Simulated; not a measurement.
Ne III, configuration [He] 2s2 2p4. Method: Dirac Kohn-Sham, BLYP, spin-unpolarised, spherical densities, finite nucleus; open shells fill j = l - 1/2 first; Fermi nuclear charge, rms radius 3.0055 fm; computed with a radial shooting solver on a logarithmic mesh with Libxc functionals.

Normalised radial functions P(r) = r R(r) (large component), r in bohr:

```
   r/bohr * 2s1/2, o 2p1/2, + 2p3/2 (the largest magnitude, 1.12, reaches the edge; | marks zero, & curves that meet)
  0.01537                             &    *
  0.01878                             &     *
  0.02312                             &      *
  0.02824                             |&      *
  0.03477                             |&       *
  0.04246                             |&        *
  0.05186                             | &        *
  0.06386                             | &         *
  0.07799                             |  &        *
  0.09603                             |    &      *
   0.1173                             |     &    *
   0.1444                             |       +&
   0.1764                             |    *     &
   0.2154                             *             &
   0.2652                       *     |                &
    0.324                *            |                   &
   0.3989          *                  |                      &
   0.4872     *                       |                        &
   0.5998  *                          |                         &
   0.7326  *                          |                       &
   0.8948     *                       |                     &
    1.102          *                  |                 &
    1.346                *            |            &
    1.657                     *       |        &
    2.024                         *   |    &
    2.491                           * | &
    3.043                            *|&
```

2s1/2: eigenvalue -77.980 eV, 1 radial node at r = 0.217 bohr, <r> = 0.830 bohr, 90 % of the charge inside 1.31 bohr. 2p1/2: eigenvalue -54.936 eV, 0 radial nodes, <r> = 0.811 bohr, 90 % of the charge inside 1.37 bohr. 2p3/2: eigenvalue -54.799 eV, 0 radial nodes, <r> = 0.812 bohr, 90 % of the charge inside 1.37 bohr.

The calculation behind this took 0.06 s of wall time on one thread (processor not recorded).
